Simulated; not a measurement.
# What each rung costs, and what it gives

Saddle point of CH9AlAsN, closed shell (CH₆AlN ([CH3][NH][AlH2]) + AsH₃ → AlAsH₄ ([AlH2][AsH2]) + CH₅N ([CH3][NH2]) (still joined by a long Al–N bond); bonds formed: N2–H6; dative contacts that become bonds: Al1–As7; bonds broken: H6–As7; bonds weakened to dative contacts: Al1–N2), PBE0-D4/def2-TZVP structure:

```xyz
13
angstrom
Al -0.3472 0.4225 1.4318
N 0.6209 -0.6973 0.2559
C -0.0345 -1.7650 -0.4861
H -1.8745 0.0260 1.6045
H 0.5796 1.0620 2.5514
H 0.6385 0.5506 -0.6937
As -0.1473 2.0298 -0.6097
H 1.5478 -0.9749 0.5552
H -0.9448 -1.3761 -0.9537
H -0.3353 -2.6100 0.1431
H 0.6046 -2.1480 -1.2872
H 0.7953 3.1886 -0.7704
H -1.1026 2.2920 -1.7411
```

Barriers are electronic and count from the start structure reached by relaxing down the imaginary mode.

Basis: as named in each row; cores frozen in the correlated methods. Filled d shells of the heavier atoms are correlated. The def2 sets are not built for correlating such inner shells, so the correlated values are less sure here. B3LYP uses VWN-RPA correlation. Extrapolation: Hartree–Fock as exp(−7.88 √X), correlation as X^−2.97.

Times are rough, for one single point on 8 threads of a shared host (Oxide Virtual Turin-like).

The estimate by CCSD(T) at an estimated basis limit (MP2 extrapolated from triple and quadruple zeta, plus CCSD(T) − MP2 in triple zeta) is 89.5 kJ/mol.

```csv
method,basis,time (s),barrier (kJ/mol),method less estimate
HF,STO-3G,under 1,126.8,37.3
PBE-D4,STO-3G,under 1,32.2,-57.3
SPW92,def2-SVP,under 1,42.2,-47.3
B3LYP-D4,6-31G,under 1,65.5,-23.9
PBE-D4,def2-SVP,under 1,62.5,-27.0
PBE0-D4,def2-SVP,1,73.2,-16.3
SPW92,def2-TZVPP,1,49.6,-39.9
PBE-D4,def2-TZVPP,2,68.8,-20.6
BLYP-D4,def2-TZVPP,2,81.2,-8.3
PBE0-D4,def2-TZVPP,2,79.5,-10.0
BHLYP-D4,def2-TZVPP,2,103.1,13.6
r2SCAN-D4,def2-TZVPP,2,76.2,-13.2
B3LYP-D4,def2-TZVPP,2,89.1,-0.3
CAM-B3LYP-D4,def2-TZVPP,2,94.6,5.1
wB97M-V,def2-SVP,2,85.5,-3.9
r2SCAN0-D4,def2-TZVPP,3,84.1,-5.4
RPA on PBE,def2-TZVPP,3,93.3,3.8
B97M-V,def2-TZVPP,4,93.1,3.6
B2PLYP,def2-TZVPP,4,91.9,2.4
CCSD(T),def2-SVP,4,94.2,4.8
wB97X-V,def2-TZVPP,4,95.5,6.0
PBE-QIDH,def2-TZVPP,4,86.9,-2.6
wB97M-V,def2-TZVPP,4,94.5,5.0
MP2,def2-QZVPP,12,84.7,-4.8
CCSD(T),def2-TZVPP,64,92.4,2.9
```

All methods are single points on the PBE0-D4 structures.

T1 diagnostic: at most 0.012.

Labels in which every atom is bracketed show which atoms are joined, not bond orders.
